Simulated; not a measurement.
Relaxation of Cl2H4O2Si2 (drawn as O[Si@H](Cl)O[SiH2]Cl). Method: PBE0-D3(BJ)/def2-TZVP, restricted.

Input:
```yaml
crystal:
  periodic: [false, false, false]
  atoms:
    - { symbol: Si, position_ang: [1.4908, 0.3103, -0.2794] }
    - { symbol: Cl, position_ang: [-0.6469, -2.5083, 0.6544] }
    - { symbol: O, position_ang: [-1.3983, 0.4994, 1.1188] }
    - { symbol: Si, position_ang: [-1.1327, -0.6319, -0.1475] }
    - { symbol: O, position_ang: [0.1019, -0.0848, -1.2233] }
    - { symbol: Cl, position_ang: [1.3685, 2.2995, 0.3673] }
    - { symbol: H, position_ang: [1.6553, -0.5826, 0.8801] }
    - { symbol: H, position_ang: [2.6873, 0.1693, -1.1219] }
    - { symbol: H, position_ang: [-1.7454, 1.3072, 0.6631] }
    - { symbol: H, position_ang: [-2.3806, -0.7781, -0.9115] }
basis:
  gaussian: { orbitals: def2-TZVP }
hamiltonian:
  xc: pbe0
  dispersion: d3bj
magnetization:
  spin_polarized: false
relax:
  f_tol: 0.004
  max_steps: 150
  escape_saddle: false
```

Output:

```
[...]
integrals: 0.22 GiB planned
1550 factors; their error is unknown
mean field: 1.75 GiB planned
mean field -44950.68164532 eV, -1651.9070817992 hartree, gradient 8.6e-6 eV, S^2 0.000000; 0 other end points of the search recorded, 0 dependent functions left out
the calculation of the forces begins
reference -44950.68168091 eV, -1651.9070831069 hartree; 41, 41 occupied and 193, 193 virtual orbitals, 1550 factors
relax step  31: F+E_penalty+E_count = -44950.97037969 eV  Δ(F+E_penalty+E_count) = -4.399e-4 eV  max|allowed force component| = 2.444e-2 eV/Å  Δτ_max = 0.0242 Å  (30 SCF iters, accepted)
these checks for a lower state are left out or cut short: starts, cluster_reference, orbital_swaps, neighbouring_geometries, increment
integrals: 0.22 GiB planned
1550 factors; their error is unknown
mean field: 1.74 GiB planned
mean field -44950.68129924 eV, -1651.9070690808 hartree, gradient 8.6e-6 eV, S^2 0.000000; 0 other end points of the search recorded, 0 dependent functions left out
the calculation of the forces begins
reference -44950.68133480 eV, -1651.9070703876 hartree; 41, 41 occupied and 193, 193 virtual orbitals, 1550 factors
relax step  32: F+E_penalty+E_count = -44950.97050953 eV  Δ(F+E_penalty+E_count) = -1.298e-4 eV  max|allowed force component| = 1.832e-2 eV/Å  Δτ_max = 0.0215 Å  (31 SCF iters, accepted)
these checks for a lower state are left out or cut short: starts, cluster_reference, orbital_swaps, neighbouring_geometries, increment
integrals: 0.22 GiB planned
1550 factors; their error is unknown
mean field: 1.74 GiB planned
mean field -44950.68122805 eV, -1651.9070664647 hartree, gradient 8.6e-6 eV, S^2 0.000000; 0 other end points of the search recorded, 0 dependent functions left out
the calculation of the forces begins
reference -44950.68126360 eV, -1651.9070677711 hartree; 41, 41 occupied and 193, 193 virtual orbitals, 1550 factors
relax step  33: F+E_penalty+E_count = -44950.97059039 eV  Δ(F+E_penalty+E_count) = -8.086e-5 eV  max|allowed force component| = 1.436e-2 eV/Å  Δτ_max = 0.0068 Å  (32 SCF iters, accepted)
these checks for a lower state are left out or cut short: starts, cluster_reference, orbital_swaps, neighbouring_geometries, increment
integrals: 0.22 GiB planned
1550 factors; their error is unknown
mean field: 1.74 GiB planned
mean field -44950.68108297 eV, -1651.9070611331 hartree, gradient 8.6e-6 eV, S^2 0.000000; 0 other end points of the search recorded, 0 dependent functions left out
the calculation of the forces begins
reference -44950.68111851 eV, -1651.9070624393 hartree; 41, 41 occupied and 193, 193 virtual orbitals, 1550 factors
relax step  34: F+E_penalty+E_count = -44950.97065731 eV  Δ(F+E_penalty+E_count) = -6.692e-5 eV  max|allowed force component| = 9.309e-3 eV/Å  Δτ_max = 0.0062 Å  (32 SCF iters, accepted)
these checks for a lower state are left out or cut short: starts, cluster_reference, orbital_swaps, neighbouring_geometries, increment
integrals: 0.22 GiB planned
1550 factors; their error is unknown
mean field: 1.75 GiB planned
mean field evaluation 256: about -44950.6809 eV, gradient 3.8e-5 eV
mean field -44950.68087901 eV, -1651.9070536379 hartree, gradient 8.6e-6 eV, S^2 0.000000; 0 other end points of the search recorded, 0 dependent functions left out
the calculation of the forces begins
reference -44950.68091455 eV, -1651.9070549438 hartree; 41, 41 occupied and 193, 193 virtual orbitals, 1550 factors
relax step  35: F+E_penalty+E_count = -44950.97068720 eV  Δ(F+E_penalty+E_count) = -2.989e-5 eV  max|allowed force component| = 1.151e-2 eV/Å  Δτ_max = 0.0078 Å  (32 SCF iters, accepted)
these checks for a lower state are left out or cut short: starts, cluster_reference, orbital_swaps, neighbouring_geometries, increment
integrals: 0.22 GiB planned
1550 factors; their error is unknown
mean field: 1.75 GiB planned
mean field -44950.68086690 eV, -1651.9070531928 hartree, gradient 1.0e-5 eV, S^2 0.000000; 0 other end points of the search recorded, 0 dependent functions left out
the calculation of the forces begins
reference -44950.68090244 eV, -1651.9070544988 hartree; 41, 41 occupied and 193, 193 virtual orbitals, 1550 factors
relax step  36: F+E_penalty+E_count = -44950.97070006 eV  Δ(F+E_penalty+E_count) = -1.286e-5 eV  max|allowed force component| = 5.787e-3 eV/Å  Δτ_max = 0.0038 Å  (24 SCF iters, accepted)
these checks for a lower state are left out or cut short: starts, cluster_reference, orbital_swaps, neighbouring_geometries, increment
integrals: 0.22 GiB planned
1550 factors; their error is unknown
mean field: 1.75 GiB planned
mean field -44950.68092859 eV, -1651.9070554599 hartree, gradient 1.5e-5 eV, S^2 0.000000; 0 other end points of the search recorded, 0 dependent functions left out
the calculation of the forces begins
reference -44950.68096413 eV, -1651.9070567660 hartree; 41, 41 occupied and 193, 193 virtual orbitals, 1550 factors
relax step  37: F+E_penalty+E_count = -44950.97070580 eV  Δ(F+E_penalty+E_count) = -5.739e-6 eV  max|allowed force component| = 3.913e-3 eV/Å  Δτ_max = 0.0024 Å  (23 SCF iters, accepted)
these checks for a lower state are left out or cut short: starts, cluster_reference, orbital_swaps, neighbouring_geometries, increment
integrals: 0.22 GiB planned
1550 factors; their error is unknown
mean field: 1.74 GiB planned
mean field -44950.68105781 eV, -1651.9070602085 hartree, gradient 8.6e-6 eV, S^2 0.000000; 0 other end points of the search recorded, 0 dependent functions left out
the calculation of the forces begins
reference -44950.68109336 eV, -1651.9070615149 hartree; 41, 41 occupied and 193, 193 virtual orbitals, 1550 factors
relax step  38: F+E_penalty+E_count = -44950.97071169 eV  Δ(F+E_penalty+E_count) = -5.890e-6 eV  max|allowed force component| = 6.233e-3 eV/Å  Δτ_max = 0.0066 Å  (32 SCF iters, accepted)
these checks for a lower state are left out or cut short: starts, cluster_reference, orbital_swaps, neighbouring_geometries, increment
integrals: 0.22 GiB planned
1550 factors; their error is unknown
mean field: 1.75 GiB planned
mean field -44950.68106253 eV, -1651.9070603820 hartree, gradient 2.6e-5 eV, S^2 0.000000; 0 other end points of the search recorded, 0 dependent functions left out
the calculation of the forces begins
reference -44950.68109808 eV, -1651.9070616885 hartree; 41, 41 occupied and 193, 193 virtual orbitals, 1550 factors
relax step  39: F+E_penalty+E_count = -44950.97071605 eV  Δ(F+E_penalty+E_count) = -4.356e-6 eV  max|allowed force component| = 4.874e-3 eV/Å  Δτ_max = 0.0027 Å  (23 SCF iters, accepted)
these checks for a lower state are left out or cut short: starts, cluster_reference, orbital_swaps, neighbouring_geometries, increment
integrals: 0.22 GiB planned
1550 factors; their error is unknown
mean field: 1.75 GiB planned
mean field evaluation 288: about -44950.6811 eV, gradient 8.6e-5 eV
mean field -44950.68105349 eV, -1651.9070600499 hartree, gradient 8.6e-5 eV, S^2 0.000000; 0 other end points of the search recorded, 0 dependent functions left out
the calculation of the forces begins
reference -44950.68108905 eV, -1651.9070613565 hartree; 41, 41 occupied and 193, 193 virtual orbitals, 1550 factors
relax step  40: F+E_penalty+E_count = -44950.97071857 eV  Δ(F+E_penalty+E_count) = -2.517e-6 eV  max|allowed force component| = 2.485e-3 eV/Å  Δτ_max = 0.0007 Å  (20 SCF iters, accepted)
integrals: 0.22 GiB planned
1550 factors; their error is unknown
mean field: 1.75 GiB planned
mean field -44950.68105349 eV, -1651.9070600499 hartree, gradient 8.6e-5 eV, S^2 0.000000; 1 other end points of the search recorded, 0 dependent functions left out
the calculation of the forces begins
reference -44950.68108905 eV, -1651.9070613565 hartree; 41, 41 occupied and 193, 193 virtual orbitals, 1550 factors
Total energy: -44950.97075412 eV, -1651.9177063515 hartree
Atom 0 at     1.663358     0.270633    -0.308707 Å, force    -0.001419    -0.000635    -0.000170 eV/Å
Atom 1 at    -0.974949    -1.843075     1.422924 Å, force     0.000362     0.000277     0.000240 eV/Å
Atom 2 at    -2.076277     0.711690     0.225969 Å, force    -0.000011    -0.001518     0.000210 eV/Å
Atom 3 at    -1.259447    -0.622136    -0.200782 Å, force    -0.000966     0.002485    -0.000561 eV/Å
Atom 4 at     0.214258    -0.277391    -0.805634 Å, force     0.001093    -0.001156     0.001946 eV/Å
Atom 5 at     1.380777     1.705043     1.141233 Å, force    -0.000162     0.000331    -0.000056 eV/Å
Atom 6 at     2.456888    -0.815770     0.298264 Å, force     0.000255    -0.000064    -0.000773 eV/Å
Atom 7 at     2.343762     0.906454    -1.452147 Å, force     0.000035     0.000320     0.000190 eV/Å
Atom 8 at    -1.699656     1.285541     0.896937 Å, force     0.000697    -0.000134    -0.000459 eV/Å
Atom 9 at    -2.048814    -1.320989    -1.217957 Å, force     0.000117     0.000094    -0.000569 eV/Å
Dipole moment:     0.197722     0.068522    -0.111865 e Å
```

Vibrations at the relaxed geometry, end of the output:

```
Atom 1 at    -0.974949    -1.843075     1.422924 Å, force     0.000415     0.000273     0.000212 eV/Å
Atom 2 at    -2.076278     0.711690     0.225969 Å, force     0.000068    -0.001486     0.000114 eV/Å
Atom 3 at    -1.259447    -0.622136    -0.200782 Å, force    -0.000944     0.002616    -0.000412 eV/Å
Atom 4 at     0.214258    -0.277391    -0.805634 Å, force     0.000911    -0.001303     0.001690 eV/Å
Atom 5 at     1.380777     1.705043     1.141233 Å, force    -0.000167     0.000339    -0.000077 eV/Å
Atom 6 at     2.456888    -0.815770     0.298264 Å, force     0.000338    -0.000094    -0.000786 eV/Å
Atom 7 at     2.343762     0.906455    -1.452147 Å, force     0.000046     0.000292     0.000212 eV/Å
Atom 8 at    -1.699656     1.285541     0.896937 Å, force     0.000654    -0.000140    -0.000375 eV/Å
Atom 9 at    -2.048814    -1.320989    -1.217957 Å, force     0.000150     0.000065    -0.000590 eV/Å
Dipole moment:     0.197722     0.068521    -0.111865 e Å
Vibrations: 29.40 45.48 59.57 198.57 239.92 261.08 317.34 397.40 524.31 539.59 627.19 654.56 732.55 790.08 827.59 876.64 902.81 961.72 971.64 1109.69 2275.40 2286.79 2336.58 3903.14 cm⁻¹, zero-point energy 1.355707 eV
```

Outcome: the intended bonds are there; minimum. Bonds are judged by distance (1.2 times the sum of covalent radii, 1.32 for bridging hydrogen, 1.5 where pieces are held stiffly; atoms across a flat four-ring of two O, N, S or halogen bridges, and doubly bridged s-block atoms, are not joined).
